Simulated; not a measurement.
Consider the formal exchange of groups at the Se–C bond: `COC[SeH]` + `C1=NCO1` → `[SeH]C1=NCO1` + dimethyl ether.

Program: an electronic-structure code. Geometries: PBE0-D4/def2-TZVP. ΔE: electronic, gas phase. CCSD(T)/CBS adds triple-zeta CCSD(T) − MP2 to the extrapolated MP2 energy (def2 sets, frozen cores). For Se outer-core shells are correlated without core-valence functions, which leaves a few kJ/mol of doubt a bond. Scalar relativity is left out up to krypton. One conformer a species, not always the lowest.

| species | CCSD/CBS(def2) energy (Eh) |
| --- | --- |
| `COC[SeH]` | -2555.53052 |
| `C1=NCO1` | -207.67632 |
| `[SeH]C1=NCO1` | -2608.36651 |
| `COC` | -154.84067 |

(1) Work out ΔE.

Largest T1 diagnostic among the species: 0.015.

Answers

(1) ΔE = (-2608.36651) + (-154.84067) − (-2555.53052) − (-207.67632) = -0.00034 Eh = -0.2 kcal/mol. CCSD(T)/CBS gives -0.2 kcal/mol.

Wall times of runs on species here: PBE0-D4/def2-TZVP vibrational analysis (2 runs), 36 to 62 s each. They ran on 2 to 4 threads of Arm Neoverse V1. Shared hosts; development build.
